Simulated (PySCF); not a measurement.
**Cm⁸⁰⁺: ionisation energy**

Cm⁸⁰⁺ [Ne] 3s2 3p4 (3P) → Cm⁸¹⁺ [Ne] 3s2 3p3 (4S), as a difference of total energies. All numbers are calculated (PySCF 2.14, scalar relativity by spin-free X2C-1e, in an even-tempered Gaussian basis (16 s from 28 bohr⁻², ratio 2.5; 13 p from 37 bohr⁻², ratio 2.5; 4 d from 140 bohr⁻², ratio 2.7; 4 f from 220 bohr⁻², ratio 2.7)). Correlated levels: outer shells: 1s2 frozen; virtual orbitals above 40 to 60 times the deepest correlated orbital energy dropped. The calculations carry no spin-orbit coupling.

| method | ionisation energy (eV) |
| --- | --- |
| UHF | 11458.6 |
| MP2 (outer shells) | 11460.1 |
| SCS-MP2 (outer shells) | 11460.1 |
| CCSD (outer shells) | 11460.1 |
| CCSD(T) (outer shells) | 11460.1 |

Spin-orbit coupling is strong in these open shells (close to jj coupling). The scalar numbers leave it out and a first-order estimate fails, so it can dominate the gap to the real levels.

The ground level that NIST lists for one species does not belong to the high-spin term computed here, so part of any gap is the choice of state.

Breit and QED terms and the two-electron picture change are absent.

For comparison: 11100 ± 150 eV (theoretical estimate listed by NIST; NIST Atomic Spectra Database, ionization energies).
